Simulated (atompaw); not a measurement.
astatine: one change to a PAW (atompaw) potential, before and after

```
Element                 : astatine (At)
Generator               : atompaw 4.2.0.5
Type                    : PAW
Functional              : PBEsol
Relativity              : scalar-relativistic
Frozen core             : [Xe] 4f14 5d10
Valence charge          : 7
Reference configuration : 6s1.5 6p5.5
Partial waves           : 6s (bound): rc 1.75 bohr; 6s channel at 0.75 Ry: rc 2.65 bohr; 6p (bound): rc 2.65 bohr; 6p channel at 1.9 Ry: rc 2.65 bohr; 6d channel at 0.25 Ry: rc 2.55 bohr; 6d channel at 2.7 Ry: rc 2.65 bohr
Local potential         : bessel scheme, radius 2.25 bohr
Core correction         : smooth core density matched at 1.60 bohr
Augmentation charge     : besselshape compensation charge, radius 2.20 bohr; PAW radius 2.65 bohr; waves and projectors: modrrkj vanderbiltortho
```

All-electron outer shells of the reference configuration (PBEsol, scalar-relativistic, ld1.x):

```
shell  level (eV)  outermost node (bohr)  outermost maximum (bohr)
   5p     -117.62                   0.46                      0.81
   5d      -40.38                   0.49                      0.97
   6s      -19.91                   0.93                      1.70
   6p       -7.01                   1.07                      2.16
```

Change: all radii scaled by about 1.19 (s 2.08, p 3.14, d 3.02 bohr); local potential bessel scheme, radius 2.66 bohr; augmentation besselshape compensation charge, radius 2.60 bohr; PAW radius 3.14 bohr; waves and projectors: modrrkj vanderbiltortho; core correction smooth core density matched at 1.90 bohr.

Cutoffs: the cutoffs (Ry, on a coarse ladder) from which the occupation-weighted sum of valence levels, in a spherical-Bessel basis at the reference potential, stays within 10 and 1 mRy of its value at 400 Ry; they do not see the model core or the augmentation charge, which bear on the density cutoff.

Problem. What does the change do?

Solution. The potential gets softer (15 Ry and 30 Ry → 8 Ry and 12 Ry); neither file shows a bound ghost. A larger radius leaves more room for a smooth pseudo-wave, so fewer plane waves are needed.

| quantity | base | changed |
| --- | --- | --- |
| cutoff, loose | 15 Ry | 8 Ry |
| cutoff, tight | 30 Ry | 12 Ry |
| loose cutoff by channel (10 mRy a level) | s 12 Ry, p 6 Ry | s 6 Ry, p 6 Ry |
| bound ghosts | none | none |
| lowest overlap eigenvalue by channel | s 0.01, p 0.37, d 0.01 | s 0.25, p 0.62, d 0.67 |

 The cutoffs see the waves, projectors and local potential, not the compensation charge or the core.

Timing: of two timed runs behind this, the shorter took 6.3 s of wall time and the longer 6.5 s, on one thread (processor not recorded).
